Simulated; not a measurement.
An input meant for BCl₂OH⁻, that is BCl2(OH) with one electron more (charge -1, doublet).

```yaml
crystal:
  periodic: [false, false, false]
  atoms:
    - {symbol: h, position_ang: [0.255104, 0.168477, -0.064114]}
    - {symbol: Cl, position_ang: [1.970647, 0.325907, -0.342197]}
    - {symbol: Cl, position_ang: [-0.778228, 1.593516, -0.135213]}
    - {symbol: O, position_ang: [-0.247923, -1.045674, 0.200757]}
    - {symbol: H, position_ang: [-1.199600, -1.042226, 0.340767]}
basis:
  gaussian: {orbitals: def2-TZVP}
total_charge: -1
magnetization: {spin_polarized: true, initial_magnetization: 1}
hamiltonian: {xc: {name: PBE0}, dispersion: d4, pseudopotentials: {relativity: scalar}}
scf: {omitted_lower_state_checks: [starts]}
```

```sh
$ dft run in.yaml --threads 4 --pin off --events-out ev --progress --plain --max-ram 3916MiB
```

Shortened log:

```
Error: YAML parse error: error: line 4 column 16: `h` is not an element symbol (H … Og, case-exact)
 --> <input>:4:16
2 |   periodic: [false, false, false]
3 |   atoms:
4 |     - {symbol: h, position_ang: [0.255104, 0.168477, -0.064114]}
5 |     - {symbol: Cl, position_ang: [1.970647, 0.325907, -0.342197]}
6 |     - {symbol: Cl, position_ang: [-0.778228, 1.593516, -0.135213]}
```

In this input an element symbol is wrong. The program refused the input.

Cost: the run behind this (5 atoms in its input) lasted 0.05 s of wall time on 4 threads of Intel Xeon Platinum 8488C. The host was shared, so the time is rough. The program was a development build.
